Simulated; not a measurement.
The numbers below are computed, except where a source is named.
Hs I, configuration [Rn] 5f14 6d6 7s2.

Code: a radial shooting solver on a logarithmic mesh with Libxc functionals. Model: Dirac Kohn-Sham, BLYP, spin-unpolarised, spherical densities, point nucleus; open shells are shared between the two j in proportion to 2j + 1; speed of light set to 13703.6 atomic units (100 times the physical value, a model run).

Energy parts (hartree):
part                       energy
total                 -37560.5715
kinetic                37556.0269
electron-nucleus      -89078.1061
Hartree                14529.0010
exchange-correlation    -567.4933

Orbitals (lengths in bohr, moments of r in powers of bohr; <r^-3> diverges for s and p1/2; r(max) is where P^2 peaks):
\begin{tabular}{lrrrrrr}
orbital & occ. & eigenvalue (hartree) & <r^-3> & <1/r> & r(max) & <r> \\ \hline
1s1/2 & 2 & -5150.864 & - & 107.4 & 0.009292 & 0.01399 \\
2s1/2 & 2 & -923.0051 & - & 25.65 & 0.05005 & 0.05819 \\
2p1/2 & 2 & -897.8158 & - & 25.71 & 0.03866 & 0.04897 \\
2p3/2 & 4 & -897.7962 & 46420 & 25.71 & 0.03866 & 0.04898 \\
3s1/2 & 2 & -245.3569 & - & 10.25 & 0.1340 & 0.1431 \\
3p1/2 & 2 & -232.5789 & - & 10.22 & 0.1251 & 0.1352 \\
3p3/2 & 4 & -232.5743 & 10870 & 10.22 & 0.1251 & 0.1352 \\
3d3/2 & 4 & -208.6744 & 2014 & 10.19 & 0.09682 & 0.1164 \\
3d5/2 & 6 & -208.6730 & 2014 & 10.19 & 0.09682 & 0.1164 \\
4s1/2 & 2 & -67.50619 & - & 4.791 & 0.2862 & 0.2970 \\
4p1/2 & 2 & -61.27104 & - & 4.725 & 0.2817 & 0.2942 \\
4p3/2 & 4 & -61.26976 & 3034 & 4.725 & 0.2817 & 0.2942 \\
4d3/2 & 4 & -49.55257 & 527.3 & 4.598 & 0.2676 & 0.2857 \\
4d5/2 & 6 & -49.55222 & 527.3 & 4.598 & 0.2676 & 0.2857 \\
4f5/2 & 6 & -33.06383 & 147.6 & 4.413 & 0.2203 & 0.2646 \\
4f7/2 & 8 & -33.06372 & 147.6 & 4.413 & 0.2203 & 0.2646 \\
5s1/2 & 2 & -15.75275 & - & 2.338 & 0.5645 & 0.5867 \\
5p1/2 & 2 & -13.08202 & - & 2.254 & 0.5744 & 0.6025 \\
5p3/2 & 4 & -13.08167 & 827.7 & 2.254 & 0.5744 & 0.6025 \\
5d3/2 & 4 & -8.25664 & 126.9 & 2.071 & 0.5964 & 0.6419 \\
5d5/2 & 6 & -8.25656 & 126.8 & 2.071 & 0.5964 & 0.6419 \\
5f5/2 & 6 & -2.21254 & 25.05 & 1.699 & 0.6488 & 0.7626 \\
5f7/2 & 8 & -2.21252 & 25.05 & 1.699 & 0.6488 & 0.7626 \\
6s1/2 & 2 & -2.33963 & - & 1.022 & 1.166 & 1.270 \\
6p1/2 & 2 & -1.51609 & - & 0.9236 & 1.251 & 1.396 \\
6p3/2 & 4 & -1.51603 & 142.9 & 0.9236 & 1.251 & 1.396 \\
6d3/2 & 2.4 & -0.29894 & 12.01 & 0.6612 & 1.551 & 1.951 \\
6d5/2 & 3.6 & -0.29894 & 12.01 & 0.6612 & 1.551 & 1.951 \\
7s1/2 & 2 & -0.16445 & - & 0.3399 & 3.051 & 3.658 \\
7p1/2 & 0 & -0.05148 & - & 0.2449 & 3.991 & 5.101 \\
7p3/2 & 0 & -0.05148 & 6.975 & 0.2449 & 3.991 & 5.101 \\
\end{tabular}

The highest occupied level is 7s1/2 at -4.475 eV. The density falls to 0.001 e/bohr^3 at r = 4.99 bohr.

Run time: the calculation behind this took 0.31 s on one thread (processor not recorded).
